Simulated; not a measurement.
Reactions of `F[SiH](S)I`.

Program: an electronic-structure code. Geometries: PBE0-D4/def2-TZVP. ΔE: electronic, gas phase. CCSD(T)/CBS is the MP2 limit (def2-TZVPP, def2-QZVPP) plus CCSD(T) − MP2 in def2-TZVPP, frozen cores. This one scheme is used for every species, atoms too. No spin–orbit coupling; open shells (•) take unrestricted orbitals. Spin–orbit coupling would lower the free atoms: strongly for I. Elements past krypton have def2 core potentials. Bonds to I are less sure, by a few kJ/mol each and by 10 to 20 or more in all where they break to atoms, as the def2 sets lack core-valence functions. Each species was taken in one conformer, which may not be the lowest.

Problem. Order these by ΔE at CCSD(T)/CBS, lowest first. (Best estimate.)
A. `F[SiH](S)I` + CH₃SH → `CS[SiH](F)S` + HI
B. `F[SiH](S)I` → I• + `F[SiH]S`•
C. `F[SiH](S)I` + H₂O → `O[SiH](F)S` + HI
D. `F[SiH](S)I` + `CC` → `CC[SiH](F)I` + H₂S

Solution. C (-24.8 kJ/mol), A (+19.6 kJ/mol), D (+55.0 kJ/mol), B (+362.6 kJ/mol).

Largest T1 diagnostic: 0.015, for `F[SiH]S`•.

Wall-clock times of runs on species here: PBE0-D4/def2-TZVP vibrational analysis (9 runs), 0.8 s to 2.7 min each. They ran on 2 to 4 threads of Arm Neoverse V2 or Intel Xeon 6975P-C (where recorded). Some shared hosts; development build.
